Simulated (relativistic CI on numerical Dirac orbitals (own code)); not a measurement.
# Line list: Electric-dipole lines, Ra8+

Calculated at this level of theory: Dirac-Coulomb-Breit CI, orbitals from a KLI potential per configuration, model QED (radiative potential, 1s self-energy scaled to tabulated hydrogen-like ionisation energies), unscaled Slater integrals (own radial code, finite nucleus).

Configuration list (outside the closed core [Xe] 4f14): 5d¹⁰6s², 5d¹⁰6s6p, 5d¹⁰6s6d, 5d¹⁰6s5f, 5d¹⁰6s6f, 5d⁹6s²5f, 5d¹⁰6p6d, 5d¹⁰6s6g, 5d¹⁰6s7s, 5d⁹6s²6p, 5d¹⁰6p², 5d⁹5f6p², 5d¹⁰5f², 5d⁹5f³, 5d¹⁰6d², 5d⁹5f6d². Double excitations out of closed p, d and f shells are left out; levels of such configurations are missing from the list, as are those of other unlisted configurations, and high levels can miss mixing partners. These lack a partner that the ground configuration has and come out too high: 5d⁹6s²6p.

| λ vac (nm) | Lower | Upper | A (s⁻¹) | E lower (cm⁻¹) | E upper (cm⁻¹) |
| --- | --- | --- | --- | --- | --- |
| 11.836 | 5d¹⁰6s² ¹S0 [1] | 5d⁹6s²5f ¹P°1 [94] | 2.95e+12 | 0 | 844856 |
| 18.062 | 5d¹⁰6s² ¹S0 [1] | 5d⁹6s²6p ¹P°1 [31] | 7.17e+10 | 0 | 553646 |
| 22.428 | 5d¹⁰6s5f ³F°3 [8] | 5d¹⁰6s6g ³G4 [82] | 3.09e+10 | 307583 | 753460 |
| 22.525 | 5d¹⁰6s5f ³F°4 [9] | 5d¹⁰6s6g ³G5 [81] | 3.38e+10 | 309409 | 753358 |
| 22.999 | 5d¹⁰6s5f ¹F°3 [10] | 5d¹⁰6s6g ¹G4 [84] | 3.12e+10 | 320430 | 755237 |
| 35.503 | 5d¹⁰6s6p ³P°2 [4] | 5d¹⁰6s7s ³S1 [19] | 2.66e+10 | 178064 | 459729 |
| 35.749 | 5d¹⁰6s6p ³P°0 [2] | 5d¹⁰6s6d ³D1 [13] | 2.41e+10 | 108840 | 388572 |
| 36.961 | 5d¹⁰6s6p ³P°1 [3] | 5d¹⁰6s6d ³D2 [14] | 3.41e+10 | 118202 | 388760 |
| 39.790 | 5d¹⁰6p² ¹D2 [12] | 5d¹⁰6s6f ¹F°3 [36] | 1.86e+10 | 335491 | 586813 |
| 43.720 | 5d¹⁰6s6p ¹P°1 [5] | 5d¹⁰6s6d ¹D2 [18] | 4.90e+10 | 203153 | 431880 |
| 45.317 | 5d¹⁰6s6p ³P°2 [4] | 5d¹⁰6s6d ³D3 [16] | 2.73e+10 | 178064 | 398731 |
| 46.010 | 5d¹⁰6s6p ³P°2 [4] | 5d¹⁰6s6d ³D2 [15] | 1.87e+10 | 178064 | 395408 |
| 46.581 | 5d¹⁰6s6d ³D2 [14] | 5d¹⁰6s6f ³F°3 [44] | 2.86e+10 | 388760 | 603441 |
| 47.023 | 5d¹⁰6s6d ³D1 [13] | 5d¹⁰6s6f ³F°2 [43] | 1.60e+10 | 388572 | 601235 |
| 48.082 | 5d¹⁰6s6d ³D3 [16] | 5d¹⁰6s6f ³F°4 [46] | 4.41e+10 | 398731 | 606709 |
| 48.585 | 5d¹⁰6s6d ³D2 [15] | 5d¹⁰6s6f ³F°2 [43] | 1.73e+10 | 395408 | 601235 |
| 49.224 | 5d¹⁰6s² ¹S0 [1] | 5d¹⁰6s6p ¹P°1 [5] | 1.52e+10 | 0 | 203153 |
| 50.228 | 5d¹⁰6p² ³P1 [11] | 5d¹⁰6p6d ³P°2 [27] | 1.46e+10 | 335293 | 534387 |
| 51.465 | 5d¹⁰6s6d ¹D2 [18] | 5d¹⁰6p6d ¹F°3 [55] | 4.61e+10 | 431880 | 626188 |
| 52.997 | 5d¹⁰6p6d ¹F°3 [55] | 5d¹⁰6d² ¹G4 [91] | 1.98e+10 | 626188 | 814879 |

Terms are leading LS components. Brackets give the number of a level in order of energy, since labels repeat. The list gives strong lines, with weight on those to low levels, without lines whose two gauges differ by over a factor of 2.5, among the lowest 147 of 1500 levels, so that lines to higher ones, which can be the strongest, are missing. Levels whose partners in the same complex of configurations lie outside the list can be far off, and so can their lines. Rates are taken at the computed energies, electric ones in the length gauge.

At this charge configurations can still be misplaced by up to about 7 % of their energy. Levels and lines within the n = 5 or 6 shells can be off by up to 10 % or somewhat more, and those that change n by about 2 %, since core polarisation is missing. Levels that differ in their count of f electrons can be misplaced by several ten thousand cm⁻¹, since the correlation energy of f electrons is missing or only estimated; rates across such gaps can be off by orders of magnitude.

LS names give the leading component of a level, which can be under half, so a name can repeat, a term be missing and a line seem to break the LS rules.

The run behind this took 2.1 s of wall time on one thread of Arm Neoverse V2. The host was shared with other jobs.
